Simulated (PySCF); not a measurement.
These 4 structures share the formula C8H6O. Level of theory: PBE0-D3(BJ)/def2-SVP geometry optimisation, gas phase in PySCF 2.14.0. One conformer each; no zero-point energy, no entropy. No frequencies were run at this level. Point groups hold within 0.08 Å.

Question: Rank from lowest to highest electronic energy at this level (kcal/mol).
A. `[CH:1]#[C:2]/[CH:3]=[CH:4]\[c:5]1[cH:6][cH:7][cH:8][o:9]1` with C3–C4–C5–C6 -1°
B. `c1ccc2cocc2c1`
C. benzofuran, `c1ccc2occc2c1`
D. `[CH:1]#[C:2][c:3]1[cH:4][cH:5][cH:6][c:7]([OH:8])[cH:9]1` with C6–C7–O8–H 180°

Answer: C (0.0), B (14.2), D (42.4), A (68.9).

As drawn, the highest has a C≡C bond and a C=C bond outside aromatic rings, which the lowest lacks.

```
         SMILES      E (Eh)  E rel (kcal/mol)  dipole (D)  point group      A, B, C (MHz)
  c1ccc2occc2c1  -382.97314               0.0        0.69           Cs   3932, 1666, 1170
  c1ccc2cocc2c1  -382.95049              14.2        0.26          C2v   3955, 1609, 1144
 C#Cc1cccc(O)c1  -382.90557              42.4        0.95           Cs  3411, 1200, 887.5
C#C/C=C\c1ccco1  -382.86341              68.9        0.91           Cs  4033, 1091, 858.5
```

Run times: 4 timed runs behind this (PBE0-D3(BJ)/def2-SVP geometry optimisation; inputs of 15 atoms) needed 34 to 55 s of wall time each, on one thread of AMD EPYC 9R45 or Arm Neoverse V2 (where recorded). Some hosts were shared with other jobs, which can slow a run.
